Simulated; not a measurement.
**Nudged elastic band run: B16HN16O**

Input file:

```yaml
crystal:
  lattice:
    - [10.04, 0.0, 0.0]
    - [-5.02, 8.694895, 0.0]
    - [0.0, 0.0, 12.0]
  atoms:
    - { symbol: B, position: [0.00199294, 0.00162294, 0.08037749] }
    - { symbol: "N", position: [0.16855692, 0.08520316, 0.0790527] }
    - { symbol: B, position: [0.00385629, 0.25145662, 0.08297297] }
    - { symbol: "N", position: [0.16919701, 0.3351629, 0.07584391] }
    - { symbol: B, position: [0.00364503, 0.50427561, 0.08366681] }
    - { symbol: "N", position: [0.1691517, 0.58583925, 0.07655782] }
    - { symbol: B, position: [0.00191578, 0.75195505, 0.08001437] }
    - { symbol: "N", position: [0.16856486, 0.8352001, 0.07920761] }
    - { symbol: B, position: [0.25249596, 0.00211919, 0.08073369] }
    - { symbol: "N", position: [0.41849313, 0.08517029, 0.08478512] }
    - { symbol: B, position: [0.25276096, 0.25184907, 0.07609121] }
    - { symbol: "N", position: [0.41845783, 0.3352264, 0.07534179] }
    - { symbol: B, position: [0.25246043, 0.50223216, 0.07507318] }
    - { symbol: "N", position: [0.41829845, 0.58506675, 0.07363619] }
    - { symbol: B, position: [0.25262628, 0.75263806, 0.07675745] }
    - { symbol: "N", position: [0.41847012, 0.83506036, 0.07629846] }
    - { symbol: B, position: [0.50278282, 0.0017793, 0.08460567] }
    - { symbol: "N", position: [0.66709274, 0.08266233, 0.09305095] }
    - { symbol: B, position: [0.50291705, 0.25290535, 0.08356164] }
    - { symbol: "N", position: [0.66707589, 0.33620178, 0.09047947] }
    - { symbol: B, position: [0.5018512, 0.50169256, 0.07442977] }
    - { symbol: "N", position: [0.6683007, 0.58528462, 0.07522457] }
    - { symbol: B, position: [0.5017562, 0.7519179, 0.07481978] }
    - { symbol: "N", position: [0.6682879, 0.83488995, 0.07543869] }
    - { symbol: B, position: [0.74966284, 0.00151406, 0.08390231] }
    - { symbol: "N", position: [0.91866564, 0.08545681, 0.08458096] }
    - { symbol: B, position: [0.75008509, 0.2517009, 0.12246544] }
    - { symbol: "N", position: [0.92147647, 0.33656092, 0.08845356], spin: 0.22 }
    - { symbol: B, position: [0.74989501, 0.50004482, 0.08324832] }
    - { symbol: "N", position: [0.91868398, 0.58510533, 0.08327896] }
    - { symbol: B, position: [0.75130371, 0.75151118, 0.07582895] }
    - { symbol: "N", position: [0.91842545, 0.83514414, 0.07871706] }
    - { symbol: O, position: [0.78431603, 0.27817732, 0.24904839], spin: 0.12 }
    - { symbol: H, position: [0.8175723, 0.20821253, 0.27662033] }
magnetization:
  spin_polarized: true
basis:
  ecutwfc: 420.0
kpoints:
  mp_grid: { grid: [1, 1, 1] }
hamiltonian:
  xc: pbe
scf:
  occupations: { method: gaussian, width: 0.02 }
  lower_state_search: "off"
neb:
  images: 7
  f_tol: 0.05
  initial_path: linear
  max_iterations: 10
  final_atoms:
    - { symbol: B, position: [0.00191578, 0.00195505, 0.08001437] }
    - { symbol: "N", position: [0.16856486, 0.0852001, 0.07920761] }
    - { symbol: B, position: [0.00199294, 0.25162294, 0.08037749] }
    - { symbol: "N", position: [0.16855692, 0.33520316, 0.0790527] }
    - { symbol: B, position: [0.00385629, 0.50145662, 0.08297297] }
    - { symbol: "N", position: [0.16919701, 0.5851629, 0.07584391] }
    - { symbol: B, position: [0.00364503, 0.75427561, 0.08366681] }
    - { symbol: "N", position: [0.1691517, 0.83583925, 0.07655782] }
    - { symbol: B, position: [0.25262628, 0.00263806, 0.07675745] }
    - { symbol: "N", position: [0.41847012, 0.08506036, 0.07629846] }
    - { symbol: B, position: [0.25249596, 0.25211919, 0.08073369] }
    - { symbol: "N", position: [0.41849313, 0.33517029, 0.08478512] }
    - { symbol: B, position: [0.25276096, 0.50184907, 0.07609121] }
    - { symbol: "N", position: [0.41845783, 0.5852264, 0.07534179] }
    - { symbol: B, position: [0.25246043, 0.75223216, 0.07507318] }
    - { symbol: "N", position: [0.41829845, 0.83506675, 0.07363619] }
    - { symbol: B, position: [0.5017562, 0.0019179, 0.07481978] }
    - { symbol: "N", position: [0.6682879, 0.08488995, 0.07543869] }
    - { symbol: B, position: [0.50278282, 0.2517793, 0.08460567] }
    - { symbol: "N", position: [0.66709274, 0.33266233, 0.09305095] }
    - { symbol: B, position: [0.50291705, 0.50290535, 0.08356164] }
    - { symbol: "N", position: [0.66707589, 0.58620178, 0.09047947] }
    - { symbol: B, position: [0.5018512, 0.75169256, 0.07442977] }
    - { symbol: "N", position: [0.6683007, 0.83528462, 0.07522457] }
    - { symbol: B, position: [0.75130371, 0.00151118, 0.07582895] }
    - { symbol: "N", position: [0.91842545, 0.08514414, 0.07871706] }
    - { symbol: B, position: [0.74966284, 0.25151406, 0.08390231] }
    - { symbol: "N", position: [0.91866564, 0.33545681, 0.08458096] }
    - { symbol: B, position: [0.75008509, 0.5017009, 0.12246544] }
    - { symbol: "N", position: [0.92147647, 0.58656092, 0.08845356] }
    - { symbol: B, position: [0.74989501, 0.75004482, 0.08324832] }
    - { symbol: "N", position: [0.91868398, 0.83510533, 0.08327896] }
    - { symbol: O, position: [0.78431603, 0.52817732, 0.24904839] }
    - { symbol: H, position: [0.8175723, 0.45821253, 0.27662033] }
  order_check: false
```

Run as:

```bash
$ dft run input.yaml --threads 2 --pin off --max-ram 5120MiB --backend cpu --events-out ev --progress --plain --runs-dir out
```

Output, in part (warnings, iteration lines):

```
NEB end point (image 0): max|allowed force component| = 1.013e-2 eV/Å (the criterion of neb.relax_end_points is 1.000e-2)
NEB end point (image 8): max|allowed force component| = 1.013e-2 eV/Å (the criterion of neb.relax_end_points is 1.000e-2)
NEB iter   1: max|band force component| = 2.357e0 eV/Å  barrier→ = 1.4833 eV  barrier← = 1.4833 eV  Δτ_max = 0.2000 Å  (135 SCF iters)
NEB iter   2: max|band force component| = 1.164e0 eV/Å  barrier→ = 0.7330 eV  barrier← = 0.7330 eV  Δτ_max = 0.2000 Å  (91 SCF iters)
NEB iter   3: max|band force component| = 7.671e-1 eV/Å  barrier→ = 0.5846 eV  barrier← = 0.5846 eV  Δτ_max = 0.2000 Å  (79 SCF iters)
NEB iter   4: max|band force component| = 5.079e-1 eV/Å  barrier→ = 0.4586 eV  barrier← = 0.4586 eV  Δτ_max = 0.2000 Å  (81 SCF iters)
NEB iter   5: max|band force component| = 5.018e-1 eV/Å  barrier→ = 0.4716 eV  barrier← = 0.4716 eV  CI = image 2  Δτ_max = 0.2000 Å  (84 SCF iters)
NEB iter   6: max|band force component| = 5.882e-1 eV/Å  barrier→ = 0.4688 eV  barrier← = 0.4688 eV  CI = image 2  Δτ_max = 0.1007 Å  (81 SCF iters)
NEB iter   7: max|band force component| = 4.212e-1 eV/Å  barrier→ = 0.4529 eV  barrier← = 0.4529 eV  CI = image 2  Δτ_max = 0.1957 Å  (76 SCF iters)
NEB iter   8: max|band force component| = 3.738e-1 eV/Å  barrier→ = 0.4194 eV  barrier← = 0.4194 eV  CI = image 2  Δτ_max = 0.1963 Å  (79 SCF iters)
NEB iter   9: max|band force component| = 2.832e-1 eV/Å  barrier→ = 0.3967 eV  barrier← = 0.3967 eV  CI = image 2  Δτ_max = 0.1932 Å  (81 SCF iters)
NEB iter  10: max|band force component| = 2.028e-1 eV/Å  barrier→ = 0.3869 eV  barrier← = 0.3869 eV  CI = image 2  Δτ_max = 0.1973 Å  (79 SCF iters)
Error: NEB band did not converge after 10 iterations: max|band force component| = 2.03e-1 eV/Å (threshold 5.0e-2); raise `neb.max_iterations` in a new run, which can start from the last band evaluated (`neb.initial_path`, with `crystal.atoms` and `neb.final_atoms` set to its first and last images), …
```

It did not converge within its limit. The band didn't meet its force threshold, so its energies are provisional: the largest band force was still 0.20 eV/Å, and over the last iterations the top moved between 0.39 and 0.42 eV. Limits of this set-up: coarse k mesh, slab without dipole correction.

Final band (atoms are numbered from 1 in the order of the input):

| image | path coordinate (Å) | energy (eV) | B27–O33 (Å) | B29–O33 (Å) |
| --- | --- | --- | --- | --- |
| 0 | 0.00 | 0.00 | 1.55 | 3.13 |
| 1 | 0.59 | 0.04 | 1.55 | 3.05 |
| 2 | 1.18 | 0.39 | 2.08 | 3.05 |
| 3 | 1.91 | 0.38 | 2.58 | 3.12 |
| 4 | 2.64 | 0.33 | 2.77 | 2.83 |
| 5 | 3.37 | 0.29 | 2.98 | 2.58 |
| 6 | 4.10 | 0.24 | 2.94 | 1.86 |
| 7 | 4.83 | 0.08 | 3.19 | 1.54 |
| 8 | 5.55 | 0.00 | 3.29 | 1.55 |

Time of the run: 9.5 min on 2 CPU threads of a shared host.
